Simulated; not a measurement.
Input:

Input:
```yaml
crystal:
  periodic: [false, false, false]
  atoms:
    - {symbol: Sn, position_ang: [-0.18070202, -0.06619543, 0.31402801]}
    - {symbol: F, position_ang: [1.82466234, 0.14524483, 0.28065493]}
    - {symbol: F, position_ang: [-0.25944832, -1.35532571, -1.23492295]}
    - {symbol: F, position_ang: [-0.56131392, 1.57783327, -0.79033206]}
basis:
  gaussian:
    orbitals: def2-TZVPD
hamiltonian:
  xc: {name: CAM-B3LYP}
total_charge: -1
output: {forces: true}
```

Which total energy does the run end on?

-514.11832 Eh (CAM-B3LYP/def2-TZVPD). The basis has 176 functions.
